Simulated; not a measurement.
Results of a calculation; reference values are marked as such.
All-electron atom: Bh11+ in [Rn] 5f10.

Code: a radial shooting solver on a logarithmic mesh with Libxc functionals. Model: scalar-relativistic Kohn-Sham, PBE, spin-polarised, spherical densities, finite nucleus; open shells are filled with parallel spins first (spin-orbit coupling, left out, can overturn this in heavy ions); Fermi nuclear charge, rms radius 5.97 fm (estimated from 0.836 A^(1/3) + 0.57 fm).

Energy parts (eV):
part                       energy
total                 -1127771.00
kinetic                1438680.42
electron-nucleus      -2938519.19
Hartree                 388864.96
exchange-correlation    -16797.19

Orbitals (lengths in bohr, moments of r in powers of bohr; <r^-3> diverges for s and p1/2; r(90%) holds 90 % of the orbital's charge):
| orbital | occ. | eigenvalue (eV) | <1/r> | r(90%) | <r^-3> |
|---|---|---|---|---|---|
| 1s up | 1 | -170060.9 | 166.8 | 0.0202 | - |
| 1s down | 1 | -170060.9 | 166.8 | 0.0202 | - |
| 2s up | 1 | -34015.56 | 39.42 | 0.0707 | - |
| 2s down | 1 | -34015.52 | 39.42 | 0.0707 | - |
| 2p up | 3 | -26409.54 | 29.46 | 0.0725 | 93230 |
| 2p down | 3 | -26409.49 | 29.46 | 0.0725 | 93230 |
| 3s up | 1 | -9140.613 | 14.21 | 0.172 | - |
| 3s down | 1 | -9139.630 | 14.21 | 0.172 | - |
| 3p up | 3 | -7095.888 | 11.50 | 0.187 | 24050 |
| 3p down | 3 | -7094.802 | 11.50 | 0.187 | 24060 |
| 3d up | 5 | -5729.029 | 10.43 | 0.177 | 2257 |
| 3d down | 5 | -5728.155 | 10.43 | 0.177 | 2257 |
| 4s up | 1 | -2679.139 | 6.232 | 0.356 | - |
| 4s down | 1 | -2678.516 | 6.230 | 0.356 | - |
| 4p up | 3 | -2015.538 | 5.194 | 0.397 | 6841 |
| 4p down | 3 | -2015.035 | 5.194 | 0.397 | 6839 |
| 4d up | 5 | -1494.652 | 4.665 | 0.419 | 601.5 |
| 4d down | 5 | -1494.073 | 4.665 | 0.419 | 601.4 |
| 4f up | 7 | -993.1895 | 4.318 | 0.414 | 140.8 |
| 4f down | 7 | -992.2532 | 4.318 | 0.414 | 140.7 |
| 5s up | 1 | -803.7530 | 2.935 | 0.696 | - |
| 5s down | 1 | -801.0549 | 2.941 | 0.695 | - |
| 5p up | 3 | -584.7980 | 2.451 | 0.800 | 1902 |
| 5p down | 3 | -581.4916 | 2.455 | 0.799 | 1909 |
| 5d up | 5 | -397.4377 | 2.100 | 0.917 | 147.5 |
| 5d down | 5 | -393.8993 | 2.101 | 0.917 | 147.9 |
| 5f up | 7 | -222.0138 | 1.696 | 1.14 | 25.17 |
| 5f down | 3 | -218.6219 | 1.692 | 1.14 | 25.08 |
| 6s up | 1 | -272.8628 | 1.379 | 1.38 | - |
| 6s down | 1 | -270.4226 | 1.372 | 1.38 | - |
| 6p up | 3 | -208.1583 | 1.133 | 1.63 | 456.2 |
| 6p down | 3 | -206.4939 | 1.125 | 1.64 | 448.1 |
| 6d up | 0 | -150.5700 | 0.9220 | 1.98 | 31.19 |
| 6d down | 0 | -149.5581 | 0.9154 | 1.99 | 30.62 |
| 6f up | 0 | -100.2334 | 0.7024 | 2.60 | 4.869 |
| 6f down | 0 | -99.7036 | 0.6991 | 2.62 | 4.840 |
| 7s up | 0 | -131.3608 | 0.7261 | 2.51 | - |
| 7s down | 0 | -130.7528 | 0.7236 | 2.52 | - |
| 7p up | 0 | -108.0551 | 0.6237 | 2.90 | 158.2 |
| 7p down | 0 | -107.5981 | 0.6213 | 2.91 | 156.8 |

The highest occupied level is 6p down at -206.49 eV. Spin moment in Bohr magnetons: 4. For comparison, the ionisation energy in NIST's Atomic Spectra Database is 228 eV (theoretical). In exact Kohn-Sham theory the highest level is minus the ionisation energy, but local and semilocal functionals leave it too shallow, through self-interaction and a potential that decays too fast; potentials with the right tail come closer. The electron density at the nucleus is 2.567e+07 e/bohr^3 (large components only).

The run behind this took 0.38 s of wall time on one thread (processor not recorded).
